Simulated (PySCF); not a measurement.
B(H)3(SMe2) cation (C2H9BS), SMILES B.S(C)C (of its parts, which are bonded in the computed structure), charge +1, multiplicity 2. Atoms are numbered in the order given.

```xyz
13

B      1.5095     0.3356     0.8587
H      2.3178    -0.5377     0.9188
H      1.8030     1.5341     0.5380
H      1.5478     1.2397     1.7676
C     -0.0255    -1.4268    -0.9079
S     -0.2256    -0.1520     0.3807
C     -0.9987     1.2571    -0.4802
H      0.5468    -1.0241    -1.7535
H     -1.0339    -1.7369    -1.2108
H      0.5017    -2.2671    -0.4367
H     -0.4059     1.5384    -1.3602
H     -1.0573     2.0818     0.2431
H     -2.0123     0.9440    -0.7630
```
Charge +1, spin multiplicity 2.

Geometry: B3LYP-D3(BJ)/def2-SVP. The multiplicity is an assumed one; no other spin state was optimised. The isomer is the one that the SMILES or the coordinates give; other isomers of the formula were not compared.

Computed with PBE/def2-TZVP (PySCF).

ESP charges are fitted to the potential on shells at 1.4 to 2.0 van der Waals radii. Atomic charges (e):

```json
[
 {"atom": "B1", "Löwdin": "…", "ESP fit": "-0.32", "Mulliken": "-0.23", "Mulliken spin": "0.47"},
 {"atom": "H2", "Löwdin": "…", "ESP fit": "0.11", "Mulliken": "0.09", "Mulliken spin": "-0.01"},
 {"atom": "H3", "Löwdin": "…", "ESP fit": "0.20", "Mulliken": "0.19", "Mulliken spin": "0.22"},
 {"atom": "H4", "Löwdin": "…", "ESP fit": "0.21", "Mulliken": "0.19", "Mulliken spin": "0.22"},
 {"atom": "C5", "Löwdin": "-0.38", "ESP fit": "-0.59", "Mulliken": "-0.34", "Mulliken spin": "0.02"},
 {"atom": "S6", "Löwdin": "1.04", "ESP fit": "0.41", "Mulliken": "0.27", "Mulliken spin": "0.07"},
 {"atom": "C7", "Löwdin": "-0.39", "ESP fit": "-0.62", "Mulliken": "-0.35", "Mulliken spin": "0.01"},
 {"atom": "H8", "Löwdin": "…", "ESP fit": "0.26", "Mulliken": "0.19", "Mulliken spin": "0.01"},
 {"atom": "H9", "Löwdin": "…", "ESP fit": "0.27", "Mulliken": "0.20", "Mulliken spin": "0.00"},
 {"atom": "H10", "Löwdin": "…", "ESP fit": "0.27", "Mulliken": "0.20", "Mulliken spin": "0.00"},
 {"atom": "H11", "Löwdin": "…", "ESP fit": "0.26", "Mulliken": "0.19", "Mulliken spin": "0.00"},
 {"atom": "H12", "Löwdin": "…", "ESP fit": "0.26", "Mulliken": "0.20", "Mulliken spin": "0.00"},
 {"atom": "H13", "Löwdin": "…", "ESP fit": "0.28", "Mulliken": "0.20", "Mulliken spin": "0.00"}
]
```

Fill in the missing entries. (An estimate is asked for; the answer gives what the named calculation found.)


- B1, Löwdin: -0.66
- H2, Löwdin: 0.08
- H3, Löwdin: 0.22
- H4, Löwdin: 0.23
- H8, Löwdin: 0.14
- H9, Löwdin: 0.14
- H10, Löwdin: 0.15
- H11, Löwdin: 0.14
- H12, Löwdin: 0.15
- H13, Löwdin: 0.14

Give the Mayer and Wiberg (Löwdin basis) orders of the bonds. (The exact figures need the calculation; the answer reports its results.)


```json
[
 {"bond": "B1–H2", "Mayer": "0.96", "Wiberg": "0.93"},
 {"bond": "B1–H3", "Mayer": "0.70", "Wiberg": "0.69"},
 {"bond": "B1–H4", "Mayer": "0.69", "Wiberg": "0.69"},
 {"bond": "B1–S6", "Mayer": "1.04", "Wiberg": "1.46"},
 {"bond": "C5–S6", "Mayer": "0.97", "Wiberg": "1.26"},
 {"bond": "S6–C7", "Mayer": "0.97", "Wiberg": "1.27"},
 {"bond": "C5–H8", "Mayer": "0.94", "Wiberg": "0.92"},
 {"bond": "C5–H9", "Mayer": "0.93", "Wiberg": "0.92"},
 {"bond": "C5–H10", "Mayer": "0.93", "Wiberg": "0.91"},
 {"bond": "C7–H11", "Mayer": "0.94", "Wiberg": "0.92"},
 {"bond": "C7–H12", "Mayer": "0.93", "Wiberg": "0.91"},
 {"bond": "C7–H13", "Mayer": "0.93", "Wiberg": "0.92"}
]
```
